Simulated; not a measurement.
Gas-phase electronic energies from the program, PBE0-D4/def2-TZVP geometries. CCSD(T)/CBS adds triple-zeta CCSD(T) − MP2 to the extrapolated MP2 energy (def2 sets, frozen cores). This one scheme is used for every species. DFT in def2-TZVPP. B3LYP here is the variant with VWN-RPA as its local correlation; programs differ in this. def2 core potentials past Kr. For In outer-core shells are correlated without core-valence functions, which leaves a few kJ/mol of doubt a bond. One conformer a species, not always the lowest.

Consider the formal exchange of groups at the In–O bond: `[OH][InH][OH]` + `C[SiH3]` → `[OH][InH][CH2][SiH3]` + H₂O.

`[OH][InH][OH]`:

Cartesian coordinates in Å:
```
O 0.782 0.847 -1.014
In -0.122 0.103 0.590
O -0.920 -1.616 0.041
H 1.214 1.691 -0.873
H -0.215 0.773 2.141
H -0.739 -1.799 -0.885
```

`C[SiH3]`:

```xyz
8

C     0.252   -0.051    0.953
Si   -0.226    0.045   -0.853
H     0.396   -1.089    1.261
H    -0.525    0.386    1.584
H     1.183    0.490    1.137
H     0.833   -0.553   -1.710
H    -0.418    1.461   -1.271
H    -1.496   -0.690   -1.101
```

`[OH][InH][CH2][SiH3]`:

Z-matrix (Å, degrees):
```
C
In 1 2.154
Si 1 1.861 2 112.6
H 1 1.095 2 106.6 3 -120.1
H 1 1.092 2 108.9 3 123.9
O 2 1.994 1 113.4 3 47.2
H 2 1.706 1 133.8 3 -133.0
H 3 1.490 1 109.9 2 -59.7
H 3 1.489 1 112.9 2 179.8
H 3 1.490 1 110.4 2 58.9
H 6 0.960 2 113.3 1 -2.4
```

H₂O:

Z-matrix (Å, degrees):
```
O
H 1 0.960
H 1 0.960 2 105.1
```

```json
{"level": "LDA (SPW92)", "ΔE (kJ/mol)": "37.5", "difference from CCSD(T)/CBS": "0.8"}
{"level": "revPBE-D4", "ΔE (kJ/mol)": "42.3", "difference from CCSD(T)/CBS": "5.6"}
{"level": "r2SCAN-D4", "ΔE (kJ/mol)": "46.5", "difference from CCSD(T)/CBS": "9.8"}
{"level": "PBE0-D4", "ΔE (kJ/mol)": "36.7", "difference from CCSD(T)/CBS": "0.0"}
{"level": "r2SCANh-D4", "ΔE (kJ/mol)": "44.0", "difference from CCSD(T)/CBS": "7.3"}
{"level": "r2SCAN0-D4", "ΔE (kJ/mol)": "40.8", "difference from CCSD(T)/CBS": "4.1"}
{"level": "ωB97X-V", "ΔE (kJ/mol)": "45.9", "difference from CCSD(T)/CBS": "9.2"}
{"level": "B3LYP", "ΔE (kJ/mol)": "53.4", "difference from CCSD(T)/CBS": "16.7"}
{"level": "r2SCAN0", "ΔE (kJ/mol)": "42.6", "difference from CCSD(T)/CBS": "5.9"}
{"level": "CCSD/def2-TZVPP", "ΔE (kJ/mol)": "38.3", "difference from CCSD(T)/CBS": "1.6"}
{"level": "CCSD(T)/CBS", "ΔE (kJ/mol)": "36.7", "difference from CCSD(T)/CBS": "0"}
```

Largest T1 diagnostic among the species: 0.017.

In def2-TZVPP, CCSD(T) changes the Hartree–Fock value by −17.8 kJ/mol (the triples alone add −1.4 kJ/mol) and MP2 changes it by −20.1 kJ/mol. From PBE to PBE0 (25 % exact exchange), in def2-TZVPP and without D4, ΔE moves by −4.9 kJ/mol.

CCSD(T)/CBS has its own doubt, a few kJ/mol and more with outer-core shells, so smaller differences from it don't rank the levels.

Wall times of runs on species here (3 to 11 atoms): revPBE-D4/def2-TZVPP single point (4 runs), 0.2 to 3.3 s each; PBE0-D4/def2-TZVPP single point (4 runs), 0.2 to 3.5 s each; r2SCAN0-D4/def2-TZVPP single point (4 runs), 0.4 to 6.5 s each; r2SCAN-D4/def2-TZVPP single point (4 runs), 0.45 to 7 s each; PBE0-D4/def2-TZVP relaxation (4 runs), 0.8 to 66 s each; PBE0-D4/def2-TZVP vibrational analysis (4 runs), 0.8 s to 2.7 min each. They ran on 2 to 4 threads of Arm Neoverse V1 or Arm Neoverse V2 (where recorded). Some hosts were shared, and the program was a development build.
